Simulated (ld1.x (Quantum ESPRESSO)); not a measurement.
**Pseudopotential generation for plutonium (Pu): ultrasoft, PBE, scalar-relativistic.**

Input for ld1.x (Quantum ESPRESSO) 7.5:

```
&input
   title='Pu', zed=94., rel=1, dft='PBE', iswitch=3,
   config='[Rn] 5f5 6d0 7s0 7p0',
   nld=4, rlderiv=3.35, eminld=-8.0, emaxld=5.0, deld=0.04
 /
 &inputp
   pseudotype=3, tm=.true., lloc=-1, rcloc=1.80,
   nlcc=.false.,
   which_augfun='PSQ', rmatch_augfun=1.20,
   file_pseudopw='Pu.UPF', file_wfcaegen='ae.wfc', file_wfcncgen='nc.wfc', file_beta='beta', file_chi='chi', file_wfcusgen='us.wfc'
 /
8
6S  1  0   2.00   0.00  1.75  2.15  0.0
7S  2  0   0.00   0.00  1.75  2.15  0.0
6P  2  1   6.00   0.00  2.15  2.45  0.0
7P  3  1   0.00   0.00  2.15  2.45  0.0
6D  3  2   0.00   0.00  2.75  3.10  0.0
6D  3  2   0.00  -0.95  2.75  3.10  0.0
5F  4  3   5.00   0.00  1.40  1.75  0.0
5F  4  3   0.00   0.75  1.40  1.75  0.0
 &test
   configts(1)='5f5 6s2 6p6 6d0 7s0 7p0'
 /
```

Command:

```bash
ld1.x < Pu.in > Pu.out
```

Resulting log (shortened: banner, matrices, multipoles, cross overlaps and the repeated all-electron block are left out):

```
Program LD1 v.7.5
     --------------------------- All-electron run ----------------------------

     Pu
     scalar relativistic calculation

     atomic number is 94.00
     dft =PBE   lsd =0 sic =0 latt =0  beta=0.20 tr2=1.0E-14
     Exchange-correlation= PBE
                           (   1   4   3   4   0   0   0)
     mesh =1293 r(mesh) = 100.15362 a.u. xmin = -7.00 dx = 0.01250
     1 Ry =  13.60569312 eV, c = 137.03599908

     n l     nl                  e(Ry)          e(Ha)          e(eV)
     1 0     1S 1( 2.00)     -8999.0287     -4499.5143   -122438.0226
     2 0     2S 1( 2.00)     -1698.0383      -849.0191    -23102.9876
     2 1     2P 1( 6.00)     -1398.8203      -699.4102    -19031.9200
     3 0     3S 1( 2.00)      -433.1411      -216.5705     -5893.1844
     3 1     3P 1( 6.00)      -350.5793      -175.2897     -4769.8747
     4 0     4S 1( 2.00)      -113.1965       -56.5983     -1540.1174
     4 1     4P 1( 6.00)       -86.2716       -43.1358     -1173.7846
     3 2     3D 1(10.00)      -281.6679      -140.8340     -3832.2874
     5 0     5S 1( 2.00)       -26.8409       -13.4204      -365.1889
     5 1     5P 1( 6.00)       -18.4301        -9.2151      -250.7547
     4 2     4D 1(10.00)       -60.1021       -30.0510      -817.7301
     6 0     6S 1( 2.00)        -5.5401        -2.7701       -75.3769
     5 2     5D 1(10.00)        -9.8158        -4.9079      -133.5512
     4 3     4F 1(14.00)       -32.6627       -16.3314      -444.3987
     6 1     6P 1( 6.00)        -3.5070        -1.7535       -47.7147
     5 3     5F 1( 5.00)        -2.0832        -1.0416       -28.3432
     6 2     6D 1( 0.00)        -1.6730        -0.8365       -22.7624
     7 0     7S 1( 0.00)        -1.6600        -0.8300       -22.5856
     7 1     7P 1( 0.00)        -1.1986        -0.5993       -16.3083

     final scf error:  6.4E-15 reached in  33 iterations

     Etot =  -59139.186885 Ry,  -29569.593443 Ha, -804629.628305 eV

     Ekin =   70325.830743 Ry,   35162.915371 Ha,  956831.671703 eV
     Encl = -150246.478518 Ry,  -75123.239259 Ha,-2044207.479528 eV
     Eh   =   21761.515493 Ry,   10880.757746 Ha,  296080.501684 eV
     Exc  =    -980.054602 Ry,    -490.027301 Ha,  -13334.322164 eV

     normalization and overlap integrals

     s(1S/1S) =  1.000000  <r> =   0.0132  <r2> =    0.0002  r(max) =   0.0078
     s(2S/2S) =  1.000000  <r> =   0.0554  <r2> =    0.0037  r(max) =   0.0465
     s(2P/2P) =  1.000000  <r> =   0.0520  <r2> =    0.0033  r(max) =   0.0400
     s(3S/3S) =  1.000000  <r> =   0.1431  <r2> =    0.0235  r(max) =   0.1329
     s(3P/3P) =  1.000000  <r> =   0.1479  <r2> =    0.0254  r(max) =   0.1362
     s(4S/4S) =  1.000000  <r> =   0.3091  <r2> =    0.1078  r(max) =   0.2957
     s(4P/4P) =  1.000000  <r> =   0.3340  <r2> =    0.1266  r(max) =   0.3148
     s(3D/3D) =  1.000000  <r> =   0.1347  <r2> =    0.0212  r(max) =   0.1115
     s(5S/5S) =  1.000000  <r> =   0.6388  <r2> =    0.4559  r(max) =   0.6106
     s(5P/5P) =  1.000000  <r> =   0.7205  <r2> =    0.5823  r(max) =   0.6748
     s(4D/4D) =  1.000000  <r> =   0.3462  <r2> =    0.1378  r(max) =   0.3188
     s(6S/6S) =  1.000000  <r> =   1.3983  <r2> =    2.1808  r(max) =   1.2927
     s(5D/5D) =  1.000000  <r> =   0.8414  <r2> =    0.8036  r(max) =   0.7647
     s(4F/4F) =  1.000000  <r> =   0.3404  <r2> =    0.1353  r(max) =   0.2744
     s(6P/6P) =  1.000000  <r> =   1.7115  <r2> =    3.2809  r(max) =   1.5399
     s(5F/5F) =  1.000000  <r> =   1.2918  <r2> =    2.0202  r(max) =   0.9819
     s(6D/6D) =  1.000000  <r> =   2.4689  <r2> =    6.9012  r(max) =   2.1048
     s(7S/7S) =  1.000000  <r> =   3.1747  <r2> =   11.1648  r(max) =   2.9497
     s(7P/7P) =  1.000000  <r> =   3.9087  <r2> =   16.9476  r(max) =   3.6481

     ------------------------ End of All-electron run ------------------------

     --------------------- Generating US pseudopotential ---------------------

      Generating local potential from pseudized AE potential:
      Matching radius rcloc =   1.8000

      Local pseudo, rcloc= 1.789 Estimated cut-off energy=     7.41 Ry
      Wfc-us  6S rcutus= 2.131  Estimated cut-off energy=    12.17 Ry
      Wfc-us  7S rcutus= 2.131  Estimated cut-off energy=    24.31 Ry
      Wfc-us  6P rcutus= 2.476  Estimated cut-off energy=    13.88 Ry
      Wfc-us  7P rcutus= 2.476  Estimated cut-off energy=    25.36 Ry
      Wfc-us  6D rcutus= 3.101  Estimated cut-off energy=    12.25 Ry
      Wfc-us  6D rcutus= 3.101  Estimated cut-off energy=    17.75 Ry
      Wfc-us  5F rcutus= 1.745  Estimated cut-off energy=    52.27 Ry
      Wfc-us  5F rcutus= 1.745  Estimated cut-off energy=    87.82 Ry

     Q pseudized with Bessel functions
     Expected ecutrho=     374.5622 due to l1=  3   l2=  3

     ------------------- End of pseudopotential generation -------------------

     Computing logarithmic derivative in   3.36348
     Computing logarithmic derivative in   3.36348
     Computing the partial wave expansion
     R is outside the sphere for l=    0 j= 0.00
     R is outside the sphere for l=    0 j= 0.00
     R is outside the sphere for l=    1 j= 0.00
     R is outside the sphere for l=    1 j= 0.00
     R is outside the sphere for l=    2 j= 0.00
     R is outside the sphere for l=    2 j= 0.00
     R is outside the sphere for l=    3 j= 0.00
     R is outside the sphere for l=    3 j= 0.00

     ---------------------- Testing the pseudopotential ----------------------

     Pu
     scalar relativistic calculation

     atomic number is 94.00   valence charge is 16.00
     dft =PBE   lsd =0 sic =0 latt =0  beta=0.20 tr2=1.0E-14
     mesh =1293 r(mesh) = 100.15362 xmin = -7.00 dx = 0.01250

     n l     nl             e AE (Ry)        e PS (Ry)    De AE-PS (Ry)
     4 3     5F   1( 5.00)       -2.08319       -2.08319        0.00000
     1 0     6S   1( 2.00)       -5.54010       -5.54010       -0.00000
     2 1     6P   1( 6.00)       -3.50697       -3.50697       -0.00000
     3 2     6D   1( 0.00)       -1.67300       -1.67300        0.00000
     2 0     7S   1( 0.00)       -1.66001       -1.66001       -0.00000
     3 1     7P   1( 0.00)       -1.19864       -1.19863       -0.00000

     eps = 1.5E-16  iter =  4

     Etot =  -59139.186885 Ry,  -29569.593443 Ha, -804629.628305 eV
     Etotps =  -139.380538 Ry,     -69.690269 Ha,   -1896.368829 eV

     Ekin =      49.275094 Ry,      24.637547 Ha,     670.421814 eV
     Encl =    -298.756313 Ry,    -149.378157 Ha,   -4064.786719 eV
     Ehrt =     101.155569 Ry,      50.577784 Ha,    1376.291629 eV
     Ecxc =     -14.341646 Ry,      -7.170823 Ha,    -195.128029 eV
     Epseu=      23.286757 Ry,      11.643379 Ha,     316.832476 eV

     ---------------------- End of pseudopotential test ----------------------
```

Generation and configuration tests took about 3.8 s on one core of a shared server CPU.

Transferability test of the new file with ld1.x, input:

```
&input
   title='Pu', zed=94., rel=1, dft='PBE', iswitch=2,
   config='[Rn] 5f5 6d0 7s0 7p0'
 /
 &test
   file_pseudo='Pu.UPF', nconf=8,
   configts(1)='5f5 6s2 6p6 6d0 7s0 7p0',
   configts(2)='5f6 6s2 6p6 6d0 7s2 7p0',
   configts(3)='5f6 6s2 6p6 6d0 7s1 7p0',
   configts(4)='5f6 6s2 6p6 6d0 7s0 7p0',
   configts(5)='5f6 6s2 6p6 6d0.5 7s1.5 7p0',
   configts(6)='5f6 6s2 6p6 6d0 7s1.5 7p0',
   configts(7)='5f6 6s2 6p6 6d0 7s0 7p1',
   configts(8)='5f6 6s2 6p6 6d0 7s1 7p1'
 /
```

```bash
ld1.x < Pu.test.in > Pu.test.out
```

Pseudopotential blocks of its output, shortened (energy terms left out):

```
     ---------------------- Testing the pseudopotential ----------------------

     n l     nl             e AE (Ry)        e PS (Ry)    De AE-PS (Ry)
     4 3     5F   1( 5.00)       -2.08319       -2.08319        0.00000
     1 0     6S   1( 2.00)       -5.54010       -5.54010       -0.00000
     2 1     6P   1( 6.00)       -3.50697       -3.50697       -0.00000
     3 2     6D   1( 0.00)       -1.67300       -1.67300        0.00000
     2 0     7S   1( 0.00)       -1.66001       -1.66001       -0.00000
     3 1     7P   1( 0.00)       -1.19864       -1.19863       -0.00000

     eps = 1.5E-16  iter =  4

     Etot =  -59139.186885 Ry,  -29569.593443 Ha, -804629.628303 eV
     Etotps =  -139.380538 Ry,     -69.690269 Ha,   -1896.368829 eV

     ---------------------- End of pseudopotential test ----------------------

          ---------------------- Testing the pseudopotential ----------------------

     n l     nl             e AE (Ry)        e PS (Ry)    De AE-PS (Ry)
     4 3     5F   1( 6.00)       -0.14494       -0.15192        0.00698  !
     1 0     6S   1( 2.00)       -3.60249       -3.59652       -0.00597  !
     2 1     6P   1( 6.00)       -1.64495       -1.63913       -0.00582  !
     3 2     6D   1( 0.00)       -0.09671       -0.09585       -0.00086
     2 0     7S   1( 2.00)       -0.28310       -0.28261       -0.00049
     3 1     7P   1( 0.00)       -0.07073       -0.07035       -0.00038

     eps = 5.9E-15  iter = 15

     Etot =  -59142.105551 Ry,  -29571.052776 Ha, -804669.338779 eV
     Etotps =  -142.302165 Ry,     -71.151083 Ha,   -1936.119590 eV
     dEtot_ae =      -2.918666 Ry
     dEtot_ps =      -2.921627 Ry,   Delta E=       0.002961 Ry

     ---------------------- End of pseudopotential test ----------------------

          ---------------------- Testing the pseudopotential ----------------------

     n l     nl             e AE (Ry)        e PS (Ry)    De AE-PS (Ry)
     4 3     5F   1( 6.00)       -0.59616       -0.60457        0.00842  !
     1 0     6S   1( 2.00)       -4.05861       -4.05278       -0.00583  !
     2 1     6P   1( 6.00)       -2.10159       -2.09581       -0.00578  !
     3 2     6D   1( 0.00)       -0.50007       -0.49914       -0.00093
     2 0     7S   1( 1.00)       -0.65609       -0.65548       -0.00060
     3 1     7P   1( 0.00)       -0.37251       -0.37182       -0.00069

     eps = 4.4E-15  iter = 17

     Etot =  -59141.640527 Ry,  -29570.820263 Ha, -804663.011794 eV
     Etotps =  -141.837236 Ry,     -70.918618 Ha,   -1929.793913 eV
     dEtot_ae =      -2.453641 Ry
     dEtot_ps =      -2.456698 Ry,   Delta E=       0.003057 Ry

     ---------------------- End of pseudopotential test ----------------------

          ---------------------- Testing the pseudopotential ----------------------

     n l     nl             e AE (Ry)        e PS (Ry)    De AE-PS (Ry)
     4 3     5F   1( 6.00)       -1.11818       -1.12789        0.00971  !
     1 0     6S   1( 2.00)       -4.58732       -4.58126       -0.00606  !
     2 1     6P   1( 6.00)       -2.62665       -2.62056       -0.00608  !
     3 2     6D   1( 0.00)       -0.96608       -0.96495       -0.00113
     2 0     7S   1( 0.00)       -1.07276       -1.07172       -0.00104
     3 1     7P   1( 0.00)       -0.71379       -0.71233       -0.00146

     eps = 9.8E-15  iter = 14

     Etot =  -59140.779090 Ry,  -29570.389545 Ha, -804651.291353 eV
     Etotps =  -140.975928 Ry,     -70.487964 Ha,   -1918.075214 eV
     dEtot_ae =      -1.592205 Ry
     dEtot_ps =      -1.595390 Ry,   Delta E=       0.003185 Ry

     ---------------------- End of pseudopotential test ----------------------

          ---------------------- Testing the pseudopotential ----------------------

     n l     nl             e AE (Ry)        e PS (Ry)    De AE-PS (Ry)
     4 3     5F   1( 6.00)       -0.12621       -0.13311        0.00690  !
     1 0     6S   1( 2.00)       -3.58158       -3.57557       -0.00602  !
     2 1     6P   1( 6.00)       -1.62586       -1.62014       -0.00572  !
     3 2     6D   1( 0.50)       -0.08752       -0.08678       -0.00074
     2 0     7S   1( 1.50)       -0.27598       -0.27553       -0.00045
     3 1     7P   1( 0.00)       -0.06981       -0.06950       -0.00031

     eps = 4.9E-15  iter = 18

     Etot =  -59142.011880 Ry,  -29571.005940 Ha, -804668.064311 eV
     Etotps =  -142.208258 Ry,     -71.104129 Ha,   -1934.841911 eV
     dEtot_ae =      -2.824994 Ry
     dEtot_ps =      -2.827719 Ry,   Delta E=       0.002725 Ry

     ---------------------- End of pseudopotential test ----------------------

          ---------------------- Testing the pseudopotential ----------------------

     n l     nl             e AE (Ry)        e PS (Ry)    De AE-PS (Ry)
     4 3     5F   1( 6.00)       -0.36047       -0.36818        0.00771  !
     1 0     6S   1( 2.00)       -3.82020       -3.81435       -0.00585  !
     2 1     6P   1( 6.00)       -1.86333       -1.85758       -0.00576  !
     3 2     6D   1( 0.00)       -0.28923       -0.28833       -0.00090
     2 0     7S   1( 1.50)       -0.46342       -0.46289       -0.00053
     3 1     7P   1( 0.00)       -0.21445       -0.21391       -0.00054

     eps = 3.9E-15  iter = 14

     Etot =  -59141.919684 Ry,  -29570.959842 Ha, -804666.809920 eV
     Etotps =  -142.116349 Ry,     -71.058174 Ha,   -1933.591429 eV
     dEtot_ae =      -2.732798 Ry
     dEtot_ps =      -2.735811 Ry,   Delta E=       0.003012 Ry

     ---------------------- End of pseudopotential test ----------------------

          ---------------------- Testing the pseudopotential ----------------------

     n l     nl             e AE (Ry)        e PS (Ry)    De AE-PS (Ry)
     4 3     5F   1( 6.00)       -0.70088       -0.70991        0.00903  !
     1 0     6S   1( 2.00)       -4.16733       -4.16158       -0.00576  !
     2 1     6P   1( 6.00)       -2.20823       -2.20252       -0.00571  !
     3 2     6D   1( 0.00)       -0.58038       -0.57961       -0.00077
     2 0     7S   1( 0.00)       -0.72093       -0.72041       -0.00053
     3 1     7P   1( 1.00)       -0.43077       -0.43025       -0.00052

     eps = 5.4E-15  iter = 18

     Etot =  -59141.353572 Ry,  -29570.676786 Ha, -804659.107583 eV
     Etotps =  -141.550018 Ry,     -70.775009 Ha,   -1925.886107 eV
     dEtot_ae =      -2.166687 Ry
     dEtot_ps =      -2.169480 Ry,   Delta E=       0.002793 Ry

     ---------------------- End of pseudopotential test ----------------------

          ---------------------- Testing the pseudopotential ----------------------

     n l     nl             e AE (Ry)        e PS (Ry)    De AE-PS (Ry)
     4 3     5F   1( 6.00)       -0.25574       -0.26380        0.00806  !
     1 0     6S   1( 2.00)       -3.71717       -3.71154       -0.00563  !
     2 1     6P   1( 6.00)       -1.75943       -1.75392       -0.00551  !
     3 2     6D   1( 0.00)       -0.17975       -0.17915       -0.00060
     2 0     7S   1( 1.00)       -0.35228       -0.35199       -0.00029
     3 1     7P   1( 1.00)       -0.12280       -0.12257       -0.00023

     eps = 7.0E-15  iter = 19

     Etot =  -59141.884767 Ry,  -29570.942383 Ha, -804666.334855 eV
     Etotps =  -142.081230 Ry,     -71.040615 Ha,   -1933.113611 eV
     dEtot_ae =      -2.697882 Ry
     dEtot_ps =      -2.700692 Ry,   Delta E=       0.002810 Ry

     ---------------------- End of pseudopotential test ----------------------
```
